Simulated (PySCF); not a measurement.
Compound: ZnBr2(NMe3)2, C6H18Br2N2Zn (singlet state).
SMILES: `C[N](C)(C)->[Zn]([Br])([Br])<-[N](C)(C)C`

The closed-shell ground state was solved at several levels (PySCF, density fitting, gas phase). Isolated species at its PBE0-D3(BJ)/def2-SVP geometry, gas phase. Relativistic effects, spin–orbit coupling among them, are left out although an element past zinc is present.

```json
{"level": "B3LYP/pcSseg-1 (pcSseg-2 on Zn)", "basis functions": "381", "HOMO (eV)": "-6.63", "LUMO (eV)": "0.11", "gap (eV)": "6.74", "dipole (D)": "6.80"}
{"level": "PBE0/pcSseg-1 (pcSseg-2 on Zn)", "basis functions": "381", "HOMO (eV)": "-6.96", "LUMO (eV)": "0.35", "gap (eV)": "7.31", "dipole (D)": "6.92"}
{"level": "CAM-B3LYP/def2-SVPD", "basis functions": "420", "HOMO (eV)": "-8.31", "LUMO (eV)": "0.69", "gap (eV)": "9.00", "dipole (D)": "7.16"}
```

(1) Estimate the row for PBE/pcSseg-1 (pcSseg-2 on Zn), a basis of 381 functions; the other rows only guide the guess.

(2) Over all these levels, which gives the widest orbital gap and which the narrowest?

(3) In the pcSseg-1 (pcSseg-2 on Zn) basis, how does the gap go with the fixed share of exact exchange?

(4) How far do the dipole and the HOMO energy spread over the levels?

Results:

(1) HOMO -5.69 eV, LUMO -0.51 eV, gap 5.18 eV, dipole 6.61 D.

(2) CAM-B3LYP/def2-SVPD (range-separated hybrid) has the widest, 9.00 eV, and PBE/pcSseg-1 (pcSseg-2 on Zn) (GGA) the narrowest, 5.18 eV. Functional and basis both differ between the two, so the spread mixes both effects.

(3) PBE (0 %) 5.18 eV; B3LYP (20 %) 6.74 eV; PBE0 (25 %) 7.31 eV. Each rise in the share widens the gap here.

(4) The dipole runs from 6.61 to 7.16 D (mean 6.87 D) and the HOMO from -8.31 to -5.69 eV.

Wall-clock times with 29 atoms in the input: B3LYP/pcSseg-1 Zn:pcSseg-2 NMR shielding, 2.7 min; PBE/pcSseg-1 Zn:pcSseg-2 NMR shielding, 3.3 min; PBE0/pcSseg-1 Zn:pcSseg-2 NMR shielding, 3.4 min; TDDFT CAM-B3LYP/def2-SVPD, 7.4 min. They ran on 2 threads of Intel Xeon Platinum 8259CL. This isn't a like-for-like benchmark. The hosts were shared with other jobs.
